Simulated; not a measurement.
A saddle search, step by step

C₂H₉AlClN, closed shell, PBE0-D4/def2-SVP. Settings; a guess of the unstable mode was typed too, and convergence needs a confirmed negative curvature besides the force tolerance:

```yaml
hamiltonian: {xc: pbe0, dispersion: d4}
saddle:
  f_tol: 0.1
  max_steps: 40
```

Start:

```tsv
atom	x (Å)	y (Å)	z (Å)
Al1	0.3070	-0.5620	0.1377
C2	0.0155	1.4122	0.9968
C3	-1.4997	-1.3215	-0.2327
Cl4	1.6961	-1.6700	1.3585
H5	0.7231	1.0632	-0.2751
N6	1.2485	0.3025	-1.2798
H7	-0.8172	1.9327	0.6588
H8	0.8612	2.1055	1.3924
H9	-0.3778	0.6826	1.8551
H10	-1.4074	-2.3106	-0.7462
H11	-1.9072	-1.5906	0.6430
H12	-1.9441	-0.6629	-0.8546
H13	2.1855	0.1160	-1.3380
H14	0.8101	0.3970	-2.2116
```

```
step  energy less the last (meV)  largest force component (eV/Å)
   1                       991.4                           5.112
   2                        79.4                           1.376
   3                        14.5                           0.364
   4                         6.7                           0.243
   5                         3.8                           0.168
   6                         1.6                           0.075
   7                         0.1                           0.008
   8                         0.0                           0.003
   9                         0.0                           0.003
```

Step 7, positions (Å) and forces (eV/Å):

```json
{"atom": "Al1", "x": "0.288", "y": "-0.625", "z": "0.136", "Fx": "-0.003", "Fy": "0.006", "Fz": "-0.005"}
{"atom": "C2", "x": "0.064", "y": "1.361", "z": "0.958", "Fx": "0.005", "Fy": "0.008", "Fz": "0.002"}
{"atom": "C3", "x": "-1.464", "y": "-1.378", "z": "-0.241", "Fx": "-0.004", "Fy": "-0.002", "Fz": "-0.003"}
{"atom": "Cl4", "x": "1.686", "y": "-1.662", "z": "1.369", "Fx": "0.004", "Fy": "-0.002", "Fz": "0.003"}
{"atom": "H5", "x": "0.749", "y": "1.077", "z": "-0.242", "Fx": "-0.003", "Fy": "0.002", "Fz": "-0.001"}
{"atom": "N6", "x": "1.223", "y": "0.295", "z": "-1.249", "Fx": "0.005", "Fy": "0.001", "Fz": "-0.001"}
{"atom": "H7", "x": "-0.797", "y": "1.961", "z": "0.625", "Fx": "0.003", "Fy": "0.000", "Fz": "0.002"}
{"atom": "H8", "x": "0.842", "y": "2.031", "z": "1.355", "Fx": "-0.003", "Fy": "-0.006", "Fz": "-0.002"}
{"atom": "H9", "x": "-0.283", "y": "0.793", "z": "1.845", "Fx": "0.001", "Fy": "0.000", "Fz": "0.000"}
{"atom": "H10", "x": "-1.376", "y": "-2.328", "z": "-0.794", "Fx": "0.002", "Fy": "-0.001", "Fz": "0.001"}
{"atom": "H11", "x": "-2.016", "y": "-1.596", "z": "0.688", "Fx": "0.001", "Fy": "-0.002", "Fz": "-0.002"}
{"atom": "H12", "x": "-2.089", "y": "-0.700", "z": "-0.845", "Fx": "-0.002", "Fy": "-0.001", "Fz": "0.000"}
{"atom": "H13", "x": "2.236", "y": "0.222", "z": "-1.321", "Fx": "-0.005", "Fy": "0.000", "Fz": "0.002"}
{"atom": "H14", "x": "0.829", "y": "0.442", "z": "-2.176", "Fx": "0.000", "Fy": "-0.003", "Fz": "0.003"}
```

Last step (9):

```xyz
14
angstrom
Al 0.2846 -0.6224 0.1372
C 0.0667 1.3641 0.9592
C -1.4640 -1.3807 -0.2434
Cl 1.6824 -1.6580 1.3722
H 0.7444 1.0796 -0.2444
N 1.2191 0.2948 -1.2501
H -0.7879 1.9749 0.6297
H 0.8526 2.0244 1.3582
H -0.2854 0.7961 1.8442
H -1.3691 -2.3295 -0.7974
H -2.0164 -1.6039 0.6841
H -2.0927 -0.7058 -0.8476
H 2.2326 0.2254 -1.3189
H 0.8268 0.4350 -2.1788
```

Hardware: 8 CPU threads of an Intel Xeon 6975P-C, shared host. Wall time 43 s; peak host memory 0.69 GiB.
